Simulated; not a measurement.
`[F][Zn][BH][SiH3]` + `OBC[SiH3]` → `[F][Zn][CH2][SiH3]` + `OBB[SiH3]`  (redistribution)

Calculated with an electronic-structure code (gas phase, PBE0-D4/def2-TZVP geometries, no zero-point term in ΔE). CBS: MP2 limit from def2 TZ/QZ plus the TZ coupled-cluster correction, frozen cores. Functionals use def2-TZVPP. Scalar relativity is left out up to krypton. One conformer a species, not always the lowest.

`[F][Zn][BH][SiH3]`:

```xyz
8

F    -0.544   -0.181    3.833
Zn   -0.596   -0.382    2.086
B    -0.635   -0.604    0.067
Si    0.609    0.370   -1.162
H    -1.497   -1.285   -0.409
H     0.789   -0.245   -2.505
H    -0.074    1.691   -1.340
H     1.949    0.636   -0.571
```

`OBC[SiH3]`:

Z-matrix (Å, degrees):
```
C
B 1 1.552
Si 1 1.880 2 110.9
H 1 1.095 2 111.3 3 -117.5
H 1 1.095 2 112.1 3 119.8
O 2 1.358 1 119.0 3 -96.6
H 2 1.205 1 121.8 3 81.3
H 3 1.488 1 110.6 2 -57.6
H 3 1.488 1 110.5 2 -177.4
H 3 1.487 1 110.7 2 62.4
H 6 0.960 2 113.1 1 177.8
```

`[F][Zn][CH2][SiH3]`:

Cartesian coordinates in Å:
```
F 1.318 -2.189 2.552
Zn 0.994 -1.235 1.118
C 0.647 -0.196 -0.452
Si -0.929 0.798 -0.355
H 1.501 0.471 -0.608
H 0.605 -0.881 -1.304
H -2.096 -0.102 -0.149
H -1.167 1.588 -1.595
H -0.873 1.745 0.792
```

`OBB[SiH3]`:

Cartesian coordinates in Å:
```
O -1.260 -0.034 -2.034
B -1.257 0.291 -0.717
B 0.082 0.793 0.128
Si 1.348 -0.479 1.040
H -2.118 -0.323 -2.354
H -2.288 0.187 -0.082
H 0.317 1.959 0.285
H 0.863 -1.884 1.130
H 2.581 -0.478 0.195
H 1.733 -0.032 2.408
```

```csv
level,ΔE (kcal/mol)
ωB97X-V,8.1
PBE,8.2
SCS-MP2/def2-TZVPP,7.6
CCSD/def2-TZVPP,7.9
CCSD(T)/def2-TZVPP,7.9
MP2/def2-QZVPP,7.7
SCS-MP2/def2-QZVPP,7.6
MP2/CBS(def2),7.7
```

(1) What does CCSD(T)/CBS give? (Best estimate.)

Largest T1 diagnostic among the species: 0.016.

Results:

(1) Computed: +7.9 kcal/mol. The listed levels differ from it by 0.2, 0.3, -0.3, 0.0, 0.0, -0.2, -0.3, -0.2 kcal/mol.

CCSD(T)/CBS has its own doubt, a few kJ/mol, so smaller differences from it don't rank the levels.

Wall times of runs on species here (8 to 11 atoms): PBE0-D4/def2-TZVPP single point (4 runs), 2.5 to 4.1 s each on 2 to 4 threads; wB97X-V/def2-TZVPP single point (4 runs), 6.5 to 13 s each on 2 to 4 threads; MP2/def2-QZVPP single point (2 runs), 24 to 28 s each on 2 threads; PBE0-D4/def2-TZVP relaxation (4 runs), 17 s to 2.3 min each on 2 to 4 threads; PBE0-D4/def2-TZVP vibrational analysis (3 runs), 2.2 to 3.4 min each on 2 to 4 threads; CCSD(T)/def2-TZVPP single point (2 runs), 91 s to 3.9 min each on 2 threads. They ran on various Arm Neoverse and Intel Xeon processors. The hosts were shared, so the times are rough. The program was a development build.
